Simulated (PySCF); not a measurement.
Species: C₆H₄ClSe (charge -1).
SMILES with atom numbers: `[Cl:1][c:2]1[cH:3][cH:4][cH:5][c:6]([Se-:7])[cH:8]1` (hydrogens: H9 on C3; H10 on C4; H11 on C5; H12 on C8)

The closed-shell ground state was solved at several levels (PySCF, density fitting, gas phase). Isolated species at its GFN2-xTB geometry, gas phase. The calculation is non-relativistic and has no spin–orbit coupling, an omission that weighs most on selenium. No diffuse functions stand in pcSseg-1, which bears on an anion's orbital energies.

| level | basis functions | total energy (Eh) | HOMO (eV) | LUMO (eV) | gap (eV) |
| --- | --- | --- | --- | --- | --- |
| CAM-B3LYP/def2-SVPD | 220 | -3092.2798 | -1.90 | 4.21 | 6.11 |
| PBE0/def2-SVPD | 220 | -3091.5728 | -0.83 | 3.35 | 4.18 |

Q: Estimate the row for PBE0/pcSseg-1, a basis of 187 functions; the other rows only guide the guess.

A: Total energy -3091.8441 Eh, HOMO -0.46 eV, LUMO 3.69 eV, gap 4.15 eV.

Q: Over all these levels, which gives the widest orbital gap and which the narrowest?

A: CAM-B3LYP/def2-SVPD (range-separated hybrid) has the widest, 6.11 eV, and PBE0/pcSseg-1 (global hybrid, 25 % exact exchange) the narrowest, 4.15 eV. Functional and basis both differ between the two, so the spread mixes both effects.

Wall times with 12 atoms in the input: PBE0/pcSseg-1 NMR shielding, 38 s on one thread of Arm Neoverse V1; TDDFT PBE0/def2-SVPD, 43 s on one thread of Arm Neoverse V1; TDDFT CAM-B3LYP/def2-SVPD, 50 s on one thread of Arm Neoverse V2. Each time covers all that its run computed. The hosts were shared with other jobs.
